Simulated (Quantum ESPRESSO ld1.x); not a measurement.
The numbers below are computed, except where a source is named.
Problem. All-electron atom: Am II in [Rn] 5f7 7s1. Level of theory: non-relativistic Kohn-Sham, LDA (Slater exchange, Perdew-Zunger correlation), spin-polarised, spherical densities, point nucleus; open shells are filled with parallel spins first; relativity is left out, which matters for an element this heavy (ld1.x of Quantum ESPRESSO 7.5). Some entries of the table are withheld. Estimate them.

orbital  occ.  eigenvalue (eV)  <r^2> (bohr^2)  r(max) (bohr)
1s up       1          -107324       0.0003385        0.01057
1s down     1          -107324       0.0003385        0.01057
2s up       1         -18738.9        0.005185        0.05715
2s down     1         -18738.7        0.005185        0.05715
2p up       3         -18154.4        0.003802        0.04420
2p down     3         -18154.3        0.003802        0.04420
3s up       1         -4772.61         0.03110         0.1542
3s down     1         -4771.61         0.03110         0.1542
3p up       3         -4483.72         0.02831         0.1443
3p down     3         -4482.79         0.02831         0.1443
3d up       5         -3942.19         0.02135         0.1123
3d down     5         -3941.47         0.02134         0.1122
4s up       1         -1223.52          0.1384         0.3350
4s down     1         -1222.96          0.1384         0.3350
4p up       3         -1088.65          0.1384         0.3312
4p down     3         -1088.07          0.1383         0.3313
4d up       5         -836.296          0.1362         0.3181
4d down     5         -835.652          0.1361         0.3181
4f up       7         -485.205          0.1257         0.2677
4f down     7         -484.324          0.1256         0.2678
5s up       1         -269.803          0.5763         0.6830
5s down     1         -266.322          0.5738         0.6817
5p up       3         -216.554          0.6261         0.7022
5p down     3         -212.930          0.6232         0.7007
5d up       5         -122.915          0.7737         0.7502
5d down     5         -119.026          0.7709         0.7481
6s up       1         -42.6719           2.932          1.467
6s down     1         -39.9968           3.030          1.482
6p up       3         -28.0378           3.778          1.611
6p down     3         -25.8645           3.947          1.636
5f up       7         -16.4658             (1)         0.9130
5f down     0         -12.7494             (2)         0.9119
7s up       1          -8.1491           19.86          3.771
7s down     0          -7.2015           21.14          3.830

Solution. 
(1) 5f up <r^2> (bohr^2): 1.723
(2) 5f down <r^2> (bohr^2): 1.870

The calculation behind this took 1.1 s of wall time on one thread (processor not recorded).
